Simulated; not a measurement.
Dispersion coefficients C6 (hartree bohr^6) between ground-configuration atoms and ions, from the Casimir-Polder integral (3/pi) of alpha_A(iw) alpha_B(iw). Calculated with a radial shooting solver on a logarithmic mesh with Libxc functionals: scalar-relativistic Kohn-Sham, LDA (Slater exchange, Perdew-Wang correlation), spin-polarised, spherical densities, finite nucleus; open shells are filled with parallel spins first (spin-orbit coupling, left out, can overturn this in heavy ions); Fermi nuclear charge, rms radius of each element as measured or else 0.836 A^(1/3) + 0.57 fm. Response by self-consistent Sternheimer equations with the Hartree and adiabatic LDA kernel, the relativistic mass of each level held fixed and spin-orbit coupling left out. For heavy and open-shell atoms this level of theory can miss by tens of per cent.

\begin{tabular}{lrrrrrrr}
C6 & Zr+ & Cr+ & Bi2+ & Ca+ & Th & Xe & Rb2+ \\ \hline
Zr+ & 447.6 &  &  &  &  &  &  \\
Cr+ & 152.0 & 55.33 &  &  &  &  &  \\
Bi2+ & 204.2 & 78.22 & 114.5 &  &  &  &  \\
Ca+ & 445.3 & 144.0 & 185.2 & 463.1 &  &  &  \\
Th & 1066 & 352.9 & 464.0 & 1083 & 2565 &  &  \\
Xe & 349.5 & 129.1 & 185.1 & 323.1 & 803.8 & 306.5 &  \\
Rb2+ & 101.2 & 40.50 & 60.84 & 88.98 & 226.1 & 96.41 & 33.14 \\
\end{tabular}

Static polarisabilities (bohr^3): Zr+ ([Kr] 4d2 5s1) 53.57, Cr+ ([Ar] 3d5) 14.59, Bi2+ ([Hg] 6p1) 15.49, Ca+ ([Ar] 4s1) 67.69, Th ([Rn] 6d2 7s2) 142.9, Xe ([Xe]) 28.73, Rb2+ ([Ar] 3d10 4s2 4p5) 6.650. The combination rule 2 Ca Cb / ((alpha_b/alpha_a) Ca + (alpha_a/alpha_b) Cb) gives 440.3 for Th-Bi2+, against 464.0 from the integral.

Cost: 7 timed runs behind this needed 1.1 to 4.2 s of wall time each (median 2.4 s), on one thread (processor not recorded).
